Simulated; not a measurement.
Task: Rn LXXXII, configuration [He] 2s2 2p1. All-electron calculation, Dirac Kohn-Sham, BLYP, spin-unpolarised, spherical densities, finite nucleus; open shells fill j = l - 1/2 first; Fermi nuclear charge, rms radius 5.6915 fm. Program: a radial shooting solver on a logarithmic mesh with Libxc functionals.

Spin-orbit splittings of the eigenvalues, e(l+1/2) - e(l-1/2), with zeta = 2 splitting/(2l+1) and mean radii in bohr:

shell  occ.  splitting (eV)  zeta (eV)  <r> j=l-1/2  <r> j=l+1/2
2p        1            3016       2011      0.04894      0.05766
3p        0               ?          ?       0.1340       0.1473

Estimate the 3p splitting.

Result: 857.1 eV (zeta = 571.4 eV).

Cost: the run behind this took 0.03 s (wall time) on one thread (processor not recorded).
